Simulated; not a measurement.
`CO[BH][ZnH]` + CH₃SH → `C[S][ZnH]` + `BOC` at 600 K and 1 bar (cleavage of the Zn–B bond).

Calculated with an electronic-structure code (gas phase, PBE0-D4/def2-TZVP geometries, no zero-point term in ΔE). CBS: MP2 limit from def2 TZ/QZ plus the TZ coupled-cluster correction, frozen cores. This one scheme is used for every species. Scalar relativity is left out up to krypton. Each species was taken in one conformer, which may not be the lowest.

```csv
species,CCSD(T)/CBS energy (Eh),H − E (kJ/mol),S (J/(mol·K))
`CO[BH][ZnH]`,-1919.39909,212.8,401.0
CH₃SH,-438.22835,152.3,296.8
`C[S][ZnH]`,-2216.62619,161.9,375.7
`BOC`,-141.04597,205.8,323.1
```

H − E and S are ideal-gas, rigid-rotor, harmonic terms from PBE0-D4/def2-TZVP, for one conformer and one mirror image of each species. 1 Eh = 2625.50 kJ/mol, R = 8.31446 J/(mol·K).

Problem. By hand: ΔE, ΔH, ΔS and ΔG.

Solution. ΔE = (-2216.62619) + (-141.04597) − (-1919.39909) − (-438.22835) = -0.04472 Eh = -117.4 kJ/mol. Δ(H − E) = 161.9 + 205.8 − 212.8 − 152.3 = 2.6, so ΔH = -114.8 kJ/mol. ΔS = 375.7 + 323.1 − 401.0 − 296.8 = 1.0 J/(mol·K). ΔG = -114.8 − 600 × (1.0)/1000 = -115.4 kJ/mol.

Problem. By hand: the equilibrium constant, and the temperature at which ΔG would vanish if ΔH and ΔS stayed fixed.

Solution. log₁₀ K = −ΔG/(RT ln 10) = 10.0. ΔH and −TΔS have one sign here, so there is no such temperature. One of them is within its doubt of zero, so this could turn.

The number of gas molecules stays the same, so ΔS is small and ΔH decides. A doubt of 5 kJ/mol in ΔE shifts log₁₀ K by 0.4 here. Other conformers and mirror images would add mixing entropy, several J/(mol·K) or more a flexible species. These are equilibria of isolated gas molecules and say nothing of rates. Largest T1 diagnostic: 0.016 (customary marks: 0.02 for closed shells, 0.045 for open ones).

Wall-clock times of runs on species here (6 to 9 atoms): PBE0-D4/def2-TZVP relaxation (4 runs), 2.7 to 32 s each; PBE0-D4/def2-TZVP vibrational analysis (4 runs), 7.5 to 85 s each. They ran on 4 threads of various Arm Neoverse and Intel Xeon processors. The hosts were shared, so the times are rough. The program was a development build.
